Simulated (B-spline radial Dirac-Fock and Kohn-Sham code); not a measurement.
These are calculated numbers from a radial atomic solver; the model is ΔSCF Dirac-Fock with Breit, self-energy and vacuum polarisation, finite nucleus, configuration average. Correlation and solid-state effects are left out.

**Question.** An atom or ion in its tabulated ground configuration has these computed binding energies (the last is its least bound level). Which is it?

| level | binding energy (eV) |
| --- | --- |
| 1s | 96293.8 |
| 2s | 18052.9 |
| 2p1/2 | 17343.7 |
| 3s | 4870.0 |
| 4p3/2 | 1288.9 |
| 4f7/2 | 729.6 |
| 5p | 590.4 |

**Answer.** At²²⁺: Z = 85 with 63 electrons, [Kr] 4d10 4f14 5s2 5p1. The hydrogen-like estimate √(E/Ry) = 84.1 for the K level lies 0.9 below Z (screening lowers it, relativity raises it); the outermost level, at 590.4 eV, points to the charge.

**Question.** Identify the element and charge state from the binding energies below (tabulated ground configuration; the least bound level is included).

```
level  binding energy (eV)
   1s              93633.0
   3s               4677.5
3p1/2               4366.3
3d3/2               3313.1
4p1/2               1359.0
   5s                623.0
   5p                550.4
```

**Answer.** Po²¹⁺: Z = 84 with 63 electrons, [Kr] 4d10 4f14 5s2 5p1. The hydrogen-like estimate √(E/Ry) = 83.0 for the K level lies 1.0 below Z (screening lowers it, relativity raises it); the outermost level, at 550.4 eV, points to the charge.

**Question.** Identify the element and charge state from the binding energies below (tabulated ground configuration; the least bound level is included).

```
level  binding energy (eV)
   2s              30683.4
2p3/2              22949.4
   3s               8527.8
3d5/2               5472.2
4f7/2               1237.1
5d5/2                685.6
   5f                521.2
```

**Answer.** Lr²³⁺: Z = 103 with 80 electrons, [Xe] 4f14 5d10 5f1 6s1.

**Question.** An atom or ion in its tabulated ground configuration has these computed binding energies (the last is its least bound level). Which is it?

```csv
level,binding energy (eV)
K,14198.1
L1,2991.1
"L2,3",2831.3
```

**Answer.** Se²⁶⁺: Z = 34 with 8 electrons, [He] 2s2 2p4. The hydrogen-like estimate √(E/Ry) = 32.3 for the K level lies 1.7 below Z; the outermost level, at 2831.3 eV, points to the charge.

**Question.** Identify the element and charge state from the binding energies below (tabulated ground configuration; the least bound level is included).

```
level  binding energy (eV)
   L1               5128.4
   L2               4805.8
   M1               1352.0
   M4                942.6
   M5                932.9
   N1                511.3
 N2,3                452.5
```

**Answer.** Sb¹⁶⁺: Z = 51 with 35 electrons, [Ar] 3d10 4s2 4p5.
